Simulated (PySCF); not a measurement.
## Steps of a relaxation of Ce(CN)4

Ce(CN)4 (singlet). PySCF 2.14.0, RKS r2SCAN, Ce lcecp-2-SVP with ECP46, C def2-SVP, N def2-SVP; non-relativistic Hamiltonian with scalar-relativistic core potentials where named; density fitting; no spin-orbit coupling. Origin of the start: template. Columns: position (Å) and force (eV/Å). Energies are counted from the last step; some of the 4 steps are shown. Forces carry noise of the integration grid, about 0.01 to 0.03 eV/Å.

Run from Python with OMP_NUM_THREADS=4. Where DIIS fails, smearing, a level shift and second-order steps follow.
It took 90 s on 4 threads of AMD EPYC (Zen 3), with other jobs on the host, from the converged density of the start.

```xyz
9
step 0  E = 0.082 eV
Ce    0.0000    0.0000    0.0000     0.00    0.00    0.00
C     1.3863    1.3863    1.3863    -0.57   -0.57   -0.57
N     2.0618    2.0618    2.0618     0.16    0.16    0.16
C    -1.3863   -1.3863    1.3863     0.57    0.57   -0.57
N    -2.0618   -2.0618    2.0618    -0.16   -0.16    0.16
C     1.3863   -1.3863   -1.3863    -0.57    0.57    0.57
N     2.0618   -2.0618   -2.0618     0.16   -0.16   -0.16
C    -1.3863    1.3863   -1.3863     0.57   -0.57    0.57
N    -2.0618    2.0618   -2.0618    -0.16    0.16   -0.16
```

```xyz
9
step 1  E = 0.025 eV
Ce    0.0000    0.0000    0.0000     0.00    0.00    0.00
C     1.3700    1.3700    1.3700     0.09    0.09    0.09
N     2.0497    2.0497    2.0497    -0.31   -0.31   -0.31
C    -1.3700   -1.3700    1.3700    -0.09   -0.09    0.09
N    -2.0497   -2.0497    2.0497     0.31    0.31   -0.31
C     1.3700   -1.3700   -1.3700     0.09   -0.09   -0.09
N     2.0497   -2.0497   -2.0497    -0.31    0.31    0.31
C    -1.3700    1.3700   -1.3700    -0.09    0.09   -0.09
N    -2.0497    2.0497   -2.0497     0.31   -0.31    0.31
```

```xyz
9
step 2  E = 0.002 eV
Ce    0.0000    0.0000    0.0000     0.00    0.00    0.00
C     1.3502    1.3502    1.3502    -0.08   -0.08   -0.08
N     2.0261    2.0261    2.0261     0.14    0.14    0.14
C    -1.3502   -1.3502    1.3502     0.08    0.08   -0.08
N    -2.0261   -2.0261    2.0261    -0.14   -0.14    0.14
C     1.3502   -1.3502   -1.3502    -0.08    0.08    0.08
N     2.0261   -2.0261   -2.0261     0.14   -0.14   -0.14
C    -1.3502    1.3502   -1.3502     0.08   -0.08    0.08
N    -2.0261    2.0261   -2.0261    -0.14    0.14   -0.14
```

Question: Where does the relaxation end?

Answer: It converges at step 3 in Td:
```xyz
9
step 3  E = 0
Ce    0.0000    0.0000    0.0000
C     1.3542    1.3542    1.3542
N     2.0312    2.0312    2.0312
C    -1.3542   -1.3542    1.3542
N    -2.0312   -2.0312    2.0312
C     1.3542   -1.3542   -1.3542
N     2.0312   -2.0312   -2.0312
C    -1.3542    1.3542   -1.3542
N    -2.0312    2.0312   -2.0312
```

Question: How did the contacts change?

Answer: 
```tsv
contact	start (Å)	end (Å)
Ce1–C2 (CN)	2.401	2.346
Ce1–C4 (CN)	2.401	2.346
Ce1–C6 (CN)	2.401	2.346
Ce1–C8 (CN)	2.401	2.346
```


No frequency check is given that shows the relaxed geometry to be a minimum.
